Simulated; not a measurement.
Question: These are the eigenvalues of the occupied orbitals of an atom or ion with whole-number occupations (eV). Calculated with a radial shooting solver on a logarithmic mesh with Libxc functionals: Dirac Kohn-Sham, relativistic LDA (MacDonald-Vosko exchange, VWN5 correlation), spin-unpolarised, spherical densities, finite nucleus; Fermi nuclear charge, rms radius of each element as measured or else 0.836 A^(1/3) + 0.57 fm.

| orbital | eigenvalue |
|---|---|
| 1s1/2 | -185666.9 |
| 2s1/2 | -38071.02 |
| 2p1/2 | -37100.02 |
| 2p3/2 | -27005.55 |
| 3s1/2 | -10644.10 |
| 3p1/2 | -10171.07 |
| 3p3/2 | -7730.455 |
| 3d3/2 | -6991.464 |
| 3d5/2 | -6565.542 |
| 4s1/2 | -3464.046 |
| 4p1/2 | -3233.073 |
| 4p3/2 | -2536.070 |
| 4d3/2 | -2176.567 |
| 4d5/2 | -2061.523 |
| 4f5/2 | -1587.850 |
| 4f7/2 | -1553.774 |
| 5s1/2 | -1328.456 |
| 5p1/2 | -1224.339 |
| 5p3/2 | -1015.009 |
| 5d3/2 | -860.1427 |
| 5d5/2 | -827.9546 |
| 6s1/2 | -652.0301 |
| 5f5/2 | -638.6257 |
| 5f7/2 | -630.5455 |

Which element is it, and in what charge state? The configuration may be excited.

Answer: Z = 111, roentgenium, charge +25: Rg25+ in [Xe] 4f14 5d(3/2: 4, 5/2: 5) 5f(5/2: 6, 7/2: 1) 6s2. The list shows which subshells hold electrons but not how many an open one holds; the 1s level, -6823.1 hartree, gives Z - s = 116.8 by -(Z - s)^2/2, which with screening and relativity narrows Z to a few neighbours, and the depths of the outer levels then fix element, charge and occupations together.

Cost: the run behind this needed 0.16 s on one thread (processor not recorded).
